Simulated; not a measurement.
Values are calculated unless marked as measured or tabulated.
Correlation energies from several functionals, in hartree. Species: Be+ [He] 2s1; Po+ [Hg] 6p3; Rg [Rn] 5f14 6d10 7s1; P3+ [Ne] 3s2; Lu3+ [Xe] 4f14. Code: a radial shooting solver on a logarithmic mesh with Libxc functionals. Model: non-relativistic Kohn-Sham, r2SCAN, spin-polarised, spherical densities, point nucleus; meta-GGA in the generalised Kohn-Sham scheme. Every spin shell is full or empty, so the densities are truly spherical. Functionals are evaluated on that one density, not self-consistently.

| functional | Be+ | Po+ | Rg | P3+ | Lu3+ |
|---|---|---|---|---|---|
| PW92 | -0.17278 | -8.6982 | -12.087 | -1.0004 | -7.1132 |
| VWN5 | -0.17362 | -8.7337 | -12.133 | -1.0052 | -7.1431 |
| Chachiyo | -0.16938 | -8.6036 | -11.968 | -0.98325 | -7.0335 |
| PBE | -0.054085 | -5.1324 | -7.3524 | -0.44215 | -4.1317 |
| PBEsol | -0.068882 | -5.7411 | -8.1644 | -0.52474 | -4.6338 |
| LYP | -0.061422 | -4.5045 | -6.1978 | -0.50984 | -3.7133 |
| P86 | -0.054968 | -5.7666 | -8.2142 | -0.50829 | -4.6478 |
| PW91 | -0.062147 | -5.5055 | -7.8515 | -0.49205 | -4.4420 |
| AM05 | -0.15111 | -8.2059 | -11.470 | -0.90146 | -6.6873 |
| OP (B88) | -0.068532 | -4.4145 | -6.1179 | -0.49169 | -3.6448 |
| TPSS | -0.052196 | -5.1281 | -7.3457 | -0.44687 | -4.1313 |
| revTPSS | -0.055089 | -5.1708 | -7.3960 | -0.45863 | -4.1660 |
| B95 | -0.062160 | -6.3708 | -9.1883 | -0.53713 | -5.1379 |

Time and hardware: 5 timed runs behind this took 0.08 to 0.36 s of wall time each (median 0.25 s), on one thread (processor not recorded).
